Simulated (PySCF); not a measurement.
## Unknown compound

Molecular formula: C4H10NPSi. Simulated spectra:

¹H NMR (600 MHz, computed): δ 6.78 (m, 1H), 6.10 (m, 1H), 5.85 (m, 1H), 5.81 (m, 1H), 5.50 (m, 1H), 5.50 (m, 1H), 1.11 (m, 2H), 0.56 (br s, 2H).

¹³C{¹H} NMR (computed): δ 153.9 (C), 150.2 (CH), 139.9 (CH2), 122.8 (CH2).

Level of theory: geometry: GFN2-xTB, shieldings: GIAO PBE0/pcSseg-1, in PySCF (one computed conformer, relativity neglected, fast rotation and ring inversion assumed for equivalent nuclei, no solvent).

Referencing at the same level of theory: ¹H and ¹³C vs TMS.

**Question.** Which candidate is it?
A. C=CC/C=N/[SiH2]P
B. P[SiH2]/N=C/C1CC1
C. C=CC(=C)[Si@@H](N)P

**Answer.** C. 

4 carbon signals for 4 carbons: no two carbons are equivalent. Carbon types of the structure: 1 × C, 1 × CH, 2 × CH2, leaving 5 H on heteroatoms. δC 153.9: fully substituted alkene carbon; an sp2 carbon of a C=C bond. δC 150.2: alkene CH; as expected for a trigonal carbon in a double bond. δC 139.9, 122.8: terminal =CH2 carbon; an sp2 carbon of a C=C bond. δH 6.10, 5.81, 5.50, 5.50: hydrogen on a terminal =CH2 carbon; olefinic region. δH 0.56: hydrogen on a nitrogen bonded to Si; exchangeable, gas-phase position.

The others: C=CC/C=N/[SiH2]P has carbons computed at 182.4, 141.5, 124.5, 50.4, with a different DEPT pattern; P[SiH2]/N=C/C1CC1 would give 3 carbon signals, not 4.

The OH or NH signal is concentration- and solvent-dependent in practice; the value given is the gas-phase one. Splittings by ³¹P in the carbon and heteronuclear signals aren't shown, as no couplings were computed. Shifts are as computed. Against solution values, carbons near 30 ppm lie about +3 ppm off and those near 130 ppm about +5 ppm. Of 1309 compounds with measured shifts, 239 miss one by over three times the rms of a fit or turn the order of signals round; such compounds aren't used in these exercises. No couplings were computed; multiplicities are counted from neighbouring protons, with m where these are inequivalent, close in shift, in a saturated or five-membered ring or joined by F or P, and br s for small geminal =CH2 splittings.

Timing: 3 timed runs behind this (PBE0/pcSseg-1 NMR shielding; inputs of 17 atoms) took 34 to 53 s of wall time each, on one thread of Arm Neoverse N1 or Arm Neoverse V1. The hosts were shared, so the times are rough.
